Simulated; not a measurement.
Question: Coulomb parameter of the 5f shell of the americium ion Am2+ in the model configuration [Rn] 5f5.5 6d1.5, as a second difference U = [E(n + 1) + E(n - 1) - 2 E(n)] / (1)^2 with all orbitals relaxed. "Bare": the charge of the atom changes with n. "Screened": the 6d shell takes up the change at fixed total charge, which measures U(5f,5f) + U(6d,6d) - 2 U(5f,6d). Method: Dirac Kohn-Sham, LDA (Slater exchange, Perdew-Wang correlation), spin-unpolarised, spherical densities, finite nucleus; open shells are shared between the two j in proportion to 2j + 1; Fermi nuclear charge, rms radius 5.9048 fm; computed with a radial shooting solver on a logarithmic mesh with Libxc functionals. Estimate both.

Answer: U(bare) = 13.141 eV, U(screened by 6d) = 2.534 eV.

Timing: 5 timed runs behind this took 0.27 to 0.3 s of wall time each (median 0.29 s), on one thread (processor not recorded).
